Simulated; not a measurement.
Er IV, configuration [Xe] 4f10.75 5d0.25 (fractional occupations, a model configuration). Calculated with a radial shooting solver on a logarithmic mesh with Libxc functionals: scalar-relativistic Kohn-Sham, BLYP, spin-polarised, spherical densities, finite nucleus; open shells are filled with parallel spins first (spin-orbit coupling, left out, can overturn this in heavy ions); Fermi nuclear charge, rms radius 5.2516 fm.

Unscreened Slater integrals over Kohn-Sham orbitals (eV). They are taken over the spin-up orbitals. Empty in this configuration: 6s.

\begin{tabular}{lr}
integral & value \\ \hline
F0(5d,5d) & 11.883 \\
F2(5d,5d) & 6.2170 \\
F4(5d,5d) & 4.1046 \\
F0(5d,4f) & 15.187 \\
F2(5d,4f) & 3.7011 \\
F4(5d,4f) & 1.7923 \\
G1(5d,4f) & 1.7184 \\
G3(5d,4f) & 1.3894 \\
G5(5d,4f) & 1.0569 \\
F0(5d,5p) & 13.757 \\
F2(5d,5p) & 6.6180 \\
G1(5d,5p) & 7.7371 \\
G3(5d,5p) & 4.7672 \\
F0(5d,5s) & 14.285 \\
G2(5d,5s) & 4.8303 \\
F0(5d,6s) & 9.4167 \\
G2(5d,6s) & 2.7946 \\
F0(4f,4f) & 33.692 \\
F2(4f,4f) & 15.898 \\
F4(4f,4f) & 9.9515 \\
F6(4f,4f) & 7.1528 \\
F0(4f,5p) & 20.776 \\
F2(4f,5p) & 7.0040 \\
G2(4f,5p) & 3.5432 \\
G4(4f,5p) & 2.7516 \\
F0(4f,5s) & 23.405 \\
G3(4f,5s) & 4.2275 \\
F0(4f,6s) & 10.793 \\
G3(4f,6s) & 0.45696 \\
F0(5p,5p) & 17.228 \\
F2(5p,5p) & 9.2885 \\
F0(5p,5s) & 18.445 \\
G1(5p,5s) & 12.313 \\
F0(5p,6s) & 10.121 \\
G1(5p,6s) & 0.94332 \\
F0(5s,5s) & 20.043 \\
F0(5s,6s) & 10.323 \\
G0(5s,6s) & 0.52793 \\
F0(6s,6s) & 8.3122 \\
\end{tabular}

Derived for the open shells (J is the average intra-shell exchange parameter used in DFT+U). 4f: F4/F2 = 0.626, F6/F2 = 0.450, J = (286 F2 + 195 F4 + 250 F6)/6435 = 1.286 eV. 5d: Racah B = F2/49 - 5 F4/441 = 0.08034 eV, C = 35 F4/441 = 0.3258 eV, C/B = 4.05, F4/F2 = 0.660, J = (F2 + F4)/14 = 0.7373 eV.

The calculation behind this needed 0.29 s (wall time) on one thread of Arm Neoverse V2. The host was shared, so the time is rough.
